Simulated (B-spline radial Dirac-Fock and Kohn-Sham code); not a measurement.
## Scattering functions of Pa⁴⁺

System: protactinium as Pa⁴⁺, configuration 1s2 2s2 2p6 3s2 3p6 3d10 4s2 4p6 4d10 4f14 5s2 5p6 5d10 5f1 6s2 6p6, inside a Watson sphere of charge -4 and radius 2.7 Å (a model of the Madelung potential; inside it an electron's potential energy is raised by 21.3 eV).

Calculated with a B-spline atomic structure program, using configuration-average Dirac-Fock orbitals. f₀ is the Fourier transform of the spherical electron density, S the Waller-Hartree incoherent function, and s = sin θ/λ.

```tsv
s (Å⁻¹)	f₀	S
0	87.000	0.000
0.05	86.137	0.861
0.1	83.719	3.072
0.15	80.184	5.889
0.2	76.069	8.791
0.25	71.842	11.615
0.3	67.805	14.322
0.35	64.095	16.851
0.4	60.728	19.155
0.45	57.661	21.252
0.5	54.838	23.204
0.6	49.753	26.893
0.7	45.280	30.394
0.8	41.356	33.665
0.9	37.932	36.674
1	34.933	39.401
1.1	32.273	41.836
1.2	29.878	43.997
1.4	25.710	47.702
1.6	22.266	50.906
1.8	19.521	53.818
2	17.424	56.508
2.5	14.176	62.368
3	12.140	66.904
3.5	10.313	70.226
4	8.633	72.705
5	6.242	76.256
6	5.055	78.726
```

f₀ starts at the number of electrons, 87, and has fallen to half at s ≈ 0.75 Å⁻¹. The sum of ⟨r²⟩ over the electrons is 47.65 bohr².
